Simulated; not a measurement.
Reactions of `C[SiH2][NH][ZnH]`.

Computed with an electronic-structure code on PBE0-D4/def2-TZVP structures; ΔE is electronic, products minus reactants. CBS: MP2 limit from def2 TZ/QZ plus the TZ coupled-cluster correction, frozen cores. This one scheme is used for every species. Scalar relativity is left out up to krypton. Each species was taken in one conformer, which may not be the lowest.

Order these by ΔE at CCSD(T)/CBS, lowest first. (An estimate is asked.)
A. `C[SiH2][NH][ZnH]` + `CBO` → `C[SiH2]BO` + `C[NH][ZnH]`
B. `C[SiH2][NH][ZnH]` → `[SiH2]` + `C[NH][ZnH]`
C. `C[SiH2][NH][ZnH]` + `[SiH3]Cl` → `Cl[SiH2][ZnH]` + `C[SiH2]N`

C (+0.27 eV), A (+2.03 eV), B (+4.09 eV).

Largest T1 diagnostic: 0.015, for `C[NH][ZnH]`.

Wall times of runs on species here: PBE0-D4/def2-TZVP vibrational analysis (8 runs), 0.9 s to 2.9 min each. They ran on 2 to 4 threads of various AMD EPYC, Arm Neoverse and Intel Xeon processors (where recorded). Some shared hosts; development build.
